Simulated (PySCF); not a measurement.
Cartesian coordinates (Å):
```xyz
5

B     -0.8414     0.0143     0.0089
Si     0.8934    -0.6295    -0.5631
Cl     2.6031     0.2091     0.1998
H     -0.8421     0.9015     0.8082
H     -1.8130    -0.4955    -0.4538
```
Charge 0, spin multiplicity 3.

### Question
What dipole moment, highest occupied spin orbital and total energy does PBE0-D3(BJ)/def2-TZVP (PySCF) give?

### Answer

```json
{
 "dipole_moment": "0.74 D",
 "highest_occupied_spin_orbital": "-6.47 eV",
 "total_energy": "-775.4118 Ha"
}
```
